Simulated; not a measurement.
Program: an electronic-structure code.

input.yaml

```yaml
crystal:
  lattice:
    - [5.048742, 0.0, 0.0]
    - [0.0, 5.048742, 0.0]
    - [0.0, 0.0, 17.135561]
  atoms:
    - { symbol: H, position: [0.4277868, 0.0, 0.0583582] }
    - { symbol: H, position: [0.0722132, 0.0, 0.0583582] }
    - { symbol: H, position: [0.9277868, 0.0, 0.0583582] }
    - { symbol: H, position: [0.5722132, 0.0, 0.0583582] }
    - { symbol: H, position: [0.4277868, 0.5, 0.0583582] }
    - { symbol: H, position: [0.0722132, 0.5, 0.0583582] }
    - { symbol: H, position: [0.9277868, 0.5, 0.0583582] }
    - { symbol: H, position: [0.5722132, 0.5, 0.0583582] }
    - { symbol: C, position: [0.25, 0.0, 0.0953981] }
    - { symbol: C, position: [0.75, 0.0, 0.0953981] }
    - { symbol: C, position: [0.25, 0.5, 0.0953981] }
    - { symbol: C, position: [0.75, 0.5, 0.0953981] }
    - { symbol: C, position: [0.25, 0.25, 0.1474828] }
    - { symbol: C, position: [0.75, 0.25, 0.1474828] }
    - { symbol: C, position: [0.25, 0.75, 0.1474828] }
    - { symbol: C, position: [0.75, 0.75, 0.1474828] }
    - { symbol: C, position: [-2.09e-06, 0.25004861, 0.19576514] }
    - { symbol: C, position: [0.50001045, 0.25002909, 0.1957839] }
    - { symbol: C, position: [-1.3e-06, 0.75007308, 0.20359833] }
    - { symbol: C, position: [0.50001481, 0.75002997, 0.20360478] }
    - { symbol: C, position: [2.366e-05, 0.0167074, 0.25252715] }
    - { symbol: C, position: [0.50001819, 0.01664994, 0.25256024] }
    - { symbol: C, position: [5.291e-05, 0.48350814, 0.25251059] }
    - { symbol: C, position: [0.50005581, 0.48347014, 0.25251895] }
    - { symbol: C, position: [0.24998777, 0.08843806, 0.29987758] }
    - { symbol: C, position: [0.75007663, 0.08832315, 0.29987174] }
    - { symbol: C, position: [0.25005146, 0.41190387, 0.29983438] }
    - { symbol: C, position: [0.75007269, 0.41186259, 0.29986883] }
    - { symbol: H, position: [0.75023347, 0.00423235, 0.35910494] }
    - { symbol: H, position: [0.25008079, 0.49610134, 0.35905456] }
    - { symbol: H, position: [0.75011822, 0.496028, 0.35909867] }
    - { symbol: H, position: [1.24951377, 0.00478686, 0.3591637] }
basis:
  ecutwfc: 420.0
kpoints:
  mp_grid: { grid: [2, 2, 1] }
hamiltonian:
  xc: pbe
  pseudopotentials: { kind: paw, paw: { folder: soft_1 } }
scf:
  occupations: { method: gaussian, width: 0.05 }
  lower_state_search: "off"
  max_iter: 89
neb:
  images: 3
  f_tol: 0.05
  max_iterations: 8
  order_check: false
  constraints: [{ sites: [0, 1, 2, 3, 4, 5, 6, 7, 8, 9, 10, 11, 12, 13, 14, 15] }]
  final_atoms:
    - { symbol: H, position: [0.42778688, 0.0, 0.05835817] }
    - { symbol: H, position: [0.07221316, 0.0, 0.05835817] }
    - { symbol: H, position: [0.92778692, 0.0, 0.05835817] }
    - { symbol: H, position: [0.5722132, 0.0, 0.05835817] }
    - { symbol: H, position: [0.42778688, 0.50000004, 0.05835817] }
    - { symbol: H, position: [0.07221316, 0.50000004, 0.05835817] }
    - { symbol: H, position: [0.92778692, 0.50000004, 0.05835817] }
    - { symbol: H, position: [0.5722132, 0.50000004, 0.05835817] }
    - { symbol: C, position: [0.25000002, 0.0, 0.0953981] }
    - { symbol: C, position: [0.75000006, 0.0, 0.0953981] }
    - { symbol: C, position: [0.25000002, 0.50000004, 0.0953981] }
    - { symbol: C, position: [0.75000006, 0.50000004, 0.0953981] }
    - { symbol: C, position: [0.25000002, 0.25000002, 0.14748277] }
    - { symbol: C, position: [0.75000006, 0.25000002, 0.14748277] }
    - { symbol: C, position: [0.25000002, 0.75000006, 0.14748277] }
    - { symbol: C, position: [0.75000006, 0.75000006, 0.14748277] }
    - { symbol: C, position: [7.21e-06, 0.24998103, 0.19577563] }
    - { symbol: C, position: [0.49999824, 0.24994047, 0.19577503] }
    - { symbol: C, position: [1.989e-05, 0.7499611, 0.20360618] }
    - { symbol: C, position: [0.4999803, 0.7499398, 0.20360247] }
    - { symbol: C, position: [1.405e-05, 0.01655239, 0.25250428] }
    - { symbol: C, position: [0.50000055, 0.01651166, 0.25250347] }
    - { symbol: C, position: [2.6e-06, 0.48334305, 0.25253095] }
    - { symbol: C, position: [0.49996517, 0.48330764, 0.25252253] }
    - { symbol: C, position: [0.24999981, 0.08810245, 0.2998624] }
    - { symbol: C, position: [0.75000846, 0.08822941, 0.29984814] }
    - { symbol: C, position: [0.24998388, 0.41161838, 0.29987551] }
    - { symbol: C, position: [0.74997677, 0.41174522, 0.29985841] }
    - { symbol: H, position: [0.7499391, 0.00391199, 0.3590585] }
    - { symbol: H, position: [0.25001749, 0.4957237, 0.35910173] }
    - { symbol: H, position: [0.75002475, 0.4959204, 0.35907845] }
    - { symbol: H, position: [1.24998963, 1.00375912, 0.35907055] }
  optimiser: cg
```

Launched with:

```bash
$ dft run input.yaml --threads 1 --pin off --max-ram 3072MiB --backend cpu --events-out ev --progress --plain --runs-dir out
```

Task: Does this input run?

Result: The program refused the input.

```
Error: YAML parse error: error: line 89 column 14: unknown variant `cg`, expected one of quadratic_models, fire, lbfgs
  --> <input>:89:14
   |
87 |     - { symbol: H, position: [0.75002475, 0.4959204, 0.35907845] }
88 |     - { symbol: H, position: [1.24998963, 1.00375912, 0.35907055] }
89 |   optimiser: cg
   |              ^ unknown variant `cg`, expected one of quadratic_models, fire, lbfgs
90 | checkpoint: { write: ck, compress: false, write_wavefunctions: false, write_ev…
```

The PBE path search behind this (32 atoms in its input) lasted 0.02 s of wall time on one thread of Arm Neoverse V2. The host was shared, and the program was a development build.
